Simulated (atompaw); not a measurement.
## Fe (Z = 26): PAW (atompaw) pseudisation with PBE, scalar-relativistic reference atom.

| Item | Value |
| --- | --- |
| Element | iron (Fe) |
| Generator | atompaw 4.2.0.5 |
| Type | PAW |
| Functional | PBE |
| Relativity | scalar-relativistic |
| Frozen core | [Ne] |
| Valence charge | 16 |
| Reference configuration | 3s2 3p6 3d6 4s2 4p0 |
| Partial waves | 3s (bound): rc 1.40 bohr; 4s (bound): rc 0.35 bohr; 3p (bound): rc 0.90 bohr; 4p (bound, empty): rc 1.40 bohr; 3d (bound): rc 1.30 bohr; 3d channel at 0.7 Ry: rc 1.30 bohr |
| Local potential | bessel scheme, radius 1.35 bohr |
| Core correction | smooth core density matched at 1.20 bohr |
| Augmentation charge | besselshape compensation charge, radius 1.10 bohr; PAW radius 1.40 bohr; waves and projectors: custom polynom2 7 10 vanderbiltortho |

All-electron outer shells of the reference configuration (PBE, scalar-relativistic, ld1.x):

| shell | level (eV) | outermost node (bohr) | outermost maximum (bohr) |
| --- | --- | --- | --- |
| 2s | -819.73 | 0.08 | 0.22 |
| 2p | -698.45 | – | 0.18 |
| 3s | -94.02 | 0.33 | 0.70 |
| 3p | -60.04 | 0.30 | 0.72 |
| 3d | -7.50 | – | 0.71 |
| 4s | -5.29 | 1.00 | 2.41 |
| 4p | -1.33 | 1.10 | 3.33 |

(1) Does the generator finish with these settings?

Results:

(1) No. atompaw 4.2.0.5 stopped with "atompaw: The overlap operator has at least one negative eigenvalue!": the overlap operator built from these waves and projectors is not positive definite.

The atompaw run behind this lasted 5.7 s of wall time on one thread (processor not recorded).
